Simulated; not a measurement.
C$_{3}$H$_{8}$BN, singlet, geometry from GFN2-xTB, atoms displaced at random by about 0.08 Å a coordinate; PBE0/6-31G, gradient.

Input for the program:
Input:
```yaml
crystal:
  periodic: [false, false, false]
  atoms:
    - {symbol: B, position_ang: [0.88119103, -1.22236136, -0.69248536]}
    - {symbol: H, position_ang: [1.48107860, -1.90224679, 0.24415855]}
    - {symbol: H, position_ang: [1.67379924, -0.81465331, -1.39914514]}
    - {symbol: C, position_ang: [-0.51519150, -1.76772781, -1.23841019]}
    - {symbol: H, position_ang: [-0.99298276, -1.25942853, -1.96065682]}
    - {symbol: H, position_ang: [-1.20863104, -2.19075361, -0.49362542]}
    - {symbol: H, position_ang: [-0.27964808, -2.69906716, -1.90055734]}
    - {symbol: C, position_ang: [-0.39782680, 2.18366820, 1.30452500]}
    - {symbol: C, position_ang: [-0.05742726, 1.01105961, 0.71031053]}
    - {symbol: N, position_ang: [0.34401007, 0.01181380, 0.17587943]}
    - {symbol: H, position_ang: [-1.54476796, 1.85765144, 1.46382673]}
    - {symbol: H, position_ang: [-0.48575524, 3.01886783, 0.80139453]}
    - {symbol: H, position_ang: [0.03557425, 2.26618089, 2.25225097]}
basis:
  gaussian:
    orbitals: 6-31G
hamiltonian:
  xc: pbe0
output: {forces: true}
```

Q: Write the output that the program gives for this input, abridged.

A: 
```
Functional definition: PBE0
895 factors; integrals over basis functions are off by at most 2.0e-4 eV
mean field evaluation 1: about -5389.6434 eV, gradient 5.5e1 eV
mean field evaluation 2: about -5378.3198 eV, gradient 8.8e1 eV
mean field evaluation 4: about -5396.9621 eV, gradient 3.7e0 eV
mean field evaluation 8: about -5397.2832 eV, gradient 1.6e-1 eV
mean field evaluation 16: about -5397.2833 eV, gradient 4.3e-5 eV
mean field -5397.28334099 eV, -198.3465043713 hartree, gradient 4.3e-5 eV, S^2 0.000000; 0 other end points of the search recorded, 0 dependent functions left out
the calculation of the forces begins
reference -5397.28336252 eV, -198.3465051626 hartree; 19, 19 occupied and 42, 42 virtual orbitals, 895 factors
Total energy: -5397.28336252 eV, -198.3465051626 hartree
Atom 0 at     0.881191    -1.222361    -0.692485 Å, force    -1.307079    -0.811834     3.196852 eV/Å
Atom 1 at     1.481079    -1.902247     0.244159 Å, force    -0.798519     0.414233    -1.113132 eV/Å
Atom 2 at     1.673799    -0.814653    -1.399145 Å, force     1.150937     0.848179    -1.378366 eV/Å
Atom 3 at    -0.515192    -1.767728    -1.238410 Å, force     2.196093    -5.295962     0.486771 eV/Å
Atom 4 at    -0.992983    -1.259429    -1.960657 Å, force    -2.109912     2.981142    -2.306992 eV/Å
Atom 5 at    -1.208631    -2.190754    -0.493625 Å, force     0.093042     0.481895     0.021131 eV/Å
Atom 6 at    -0.279648    -2.699067    -1.900557 Å, force     0.029147     0.853193     1.169410 eV/Å
Atom 7 at    -0.397827     2.183668     1.304525 Å, force    -5.161084    -3.539300     3.523943 eV/Å
Atom 8 at    -0.057427     1.011060     0.710311 Å, force     4.116606    -6.584725    -4.576647 eV/Å
Atom 9 at     0.344010     0.011814     0.175879 Å, force    -0.914441     4.228952     1.886606 eV/Å
Atom 10 at    -1.544768     1.857651     1.463827 Å, force     1.699764     1.402783     0.522171 eV/Å
Atom 11 at    -0.485755     3.018868     0.801395 Å, force     0.271991     4.457459    -3.075005 eV/Å
Atom 12 at     0.035574     2.266181     2.252251 Å, force     0.733453     0.563984     1.643256 eV/Å
Dipole moment:    -0.523467     1.200181     0.634268 e Å
```
